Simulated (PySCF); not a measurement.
Compound: C3H10O2Si.
Cartesian coordinates in Å at the PBE0-D3(BJ)/def2-SVP level; atoms count from 1:
```xyz
16
C3H10O2Si angstrom
C     -1.307   -1.257   -0.514
C     -0.506   -0.128    0.106
C     -1.188    1.221   -0.040
O      0.763   -0.102   -0.517
Si     2.191    0.422    0.144
O      3.425   -0.550   -0.373
H     -1.445   -1.075   -1.591
H     -2.297   -1.344   -0.043
H     -0.777   -2.213   -0.394
H     -0.376   -0.340    1.187
H     -0.596    2.015    0.442
H     -1.297    1.476   -1.106
H     -2.186    1.214    0.423
H      2.564    1.782   -0.319
H      2.016    0.389    1.633
H      3.304   -1.497   -0.255
```

Linear response at PBE0/def2-SVPD (PySCF, frozen core in the response, non-relativistic).

Static isotropic polarisability: 71.82 au (10.64 Å³), principal values 64.1, 70.9, 80.5 au.

Problem. What is the polarisability at 1064 nm and at the sodium D line?

Solution. 72.35 au at 1064 nm (+0.7 %), 73.59 au at 589.3 nm (+2.5 %). The rise at 589.3 nm is 3.34 times that at 1064 nm; a pure ω² law gives 3.26. The lowest singlet lies at 174 nm, shorter than both wavelengths.

Problem. What is the isotropic C6 coefficient between two such molecules, C6 = (3/π)∫α(iω)² dω?

Solution. 2204 au (Eh·bohr⁶) by a ten-point quadrature over imaginary frequencies, which is 1320 eV·Å⁶ or 127 J·nm⁶/mol.

Problem. Which effective excitation energy ω̄ makes London's formula C6 = (3/4)α²ω̄ exact here?

Solution. ω̄ = 4·C6/(3α²) = 0.570 Eh = 15.5 eV. A one-pole form α(ω) = α/(1 − ω²/ω̄²) fitted to the 1064 nm value gives 13.6 eV.

Problem. How many electrons N does the Slater–Kirkwood formula C6 = (3/4)·√N·α^(3/2) need to give this C6?

Solution. N = (4·C6/3)²/α³ = 23.3; the species has 58 electrons in all.

Problem. What molar refraction at the D line follows from R = (4π/3)·N_A·α′, with α′ the polarisability volume?

Solution. α′ = 10.90 Å³ gives R = 27.51 cm³/mol, for isolated, non-vibrating species.

Problem. The lowest 6 singlets have (eV, f): 7.14, 0.012; 7.54, 0.013; 7.78, 0.032; 7.97, 0.005; 8.08, 0.006; 8.17, 0.051. What share of the static polarisability do they carry in the sum over states α = Σ f/ω²?

Solution. 1.42 au, 2.0 % of α; the largest term, 0.57 au, is that of the state at 8.17 eV. Their oscillator strengths add up to 0.12. Higher states carry the rest.

Problem. What three-body coefficient follows from the one-pole estimate C9 = (3/4)·α·C6?

Solution. 119000 au. This is an estimate from the two numbers above, not a computed integral.

Problem. What n − 1 at the D line would an ideal gas of it have at 273.15 K and 1 atm (2.6868 × 10¹⁹ cm⁻³), by n − 1 = 2π·N·α′?

Solution. 18.41 × 10⁻⁴, a formal value whether or not that pressure can be reached.

Time: 33 s wall. Hardware: one thread of an Arm Neoverse V2, no GPU, shared host. This is the whole response run at PBE0/def2-SVPD, SCF included.

One conformer stands for the species.
